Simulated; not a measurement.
Mg4+, configuration [He] 2s1.75 2p4 3p0.25 (fractional occupations, a model configuration). Calculated with a radial shooting solver on a logarithmic mesh with Libxc functionals: Dirac Kohn-Sham, PBE, spin-unpolarised, spherical densities, finite nucleus; open shells fill j = l - 1/2 first; Fermi nuclear charge, rms radius 3.057 fm.

Unscreened Slater integrals over Kohn-Sham orbitals (cm^-1). Large and small components are both included. Empty in this configuration: 3p3/2.

integral          value
F0(3p1/2,3p1/2)   99501
F0(3p1/2,2p3/2)  133580
G2(3p1/2,2p3/2)   12177
F0(3p1/2,2p1/2)  133630
G0(3p1/2,2p1/2)   11941
F0(3p1/2,2s1/2)  131690
G1(3p1/2,2s1/2)  9383.2
F0(3p1/2,3p3/2)   99430
G2(3p1/2,3p3/2)   50828
F0(2p3/2,2p3/2)  334750
F2(2p3/2,2p3/2)  155430
F0(2p3/2,2p1/2)  335210
G2(2p3/2,2p1/2)  155460
F0(2p3/2,2s1/2)  318830
G1(2p3/2,2s1/2)  190360
F0(2p3/2,3p3/2)  133410
F2(2p3/2,3p3/2)   28155
G0(2p3/2,3p3/2)   11917
G2(2p3/2,3p3/2)   12186
F0(2p1/2,2p1/2)  335660
F0(2p1/2,2s1/2)  319200
G1(2p1/2,2s1/2)  190340
F0(2p1/2,3p3/2)  133470
G2(2p1/2,3p3/2)   12179
F0(2s1/2,2s1/2)  308340
F0(2s1/2,3p3/2)  131530
G1(2s1/2,3p3/2)  9396.5
F0(3p3/2,3p3/2)   99360
F2(3p3/2,3p3/2)   50798

Run time: the run behind this took 0.06 s on one thread (processor not recorded).
